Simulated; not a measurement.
Atom: potassium atom, K, charge 0, multiplicity 2.

Wanted: ionisation energy to the singlet, in eV. Conventions: open shells spin-unrestricted; six Cartesian d functions in 6-31G* and its kin unless marked 5d; each state is the SCF solution reached for its charge and spin; non-relativistic; no spin-orbit coupling.

```json
[
 {"species": "charge 1, singlet", "coefficient": "+1", "E at B3LYP/6-31G*, Eh": "-599.72580", "E at wB97X-V/def2-TZVPD, Eh": "-599.66820"},
 {"species": "charge 0, doublet", "coefficient": "-1", "E at B3LYP/6-31G*, Eh": "-599.89123", "E at wB97X-V/def2-TZVPD, Eh": "-599.82195"}
]
```

Measured values: NIST ASD by pymatgen's periodic table; they hold spin-orbit and core effects.  Value to compare with, the measured value: 4.34 eV. 1 Eh = 27.2114 eV.

Work the quantity out at each level, and compare with the measured value.


- B3LYP/6-31G*: the sum of coefficient times E is 0.16543 Eh, or 4.502 eV. Result: 4.50 eV. Its error against the measured value is 0.16 eV.
- wB97X-V/def2-TZVPD: the sum of coefficient times E is 0.15375 Eh, or 4.184 eV. Result: 4.18 eV. Its error against the measured value is -0.16 eV.

The program is a quantum-chemistry and plane-wave code.
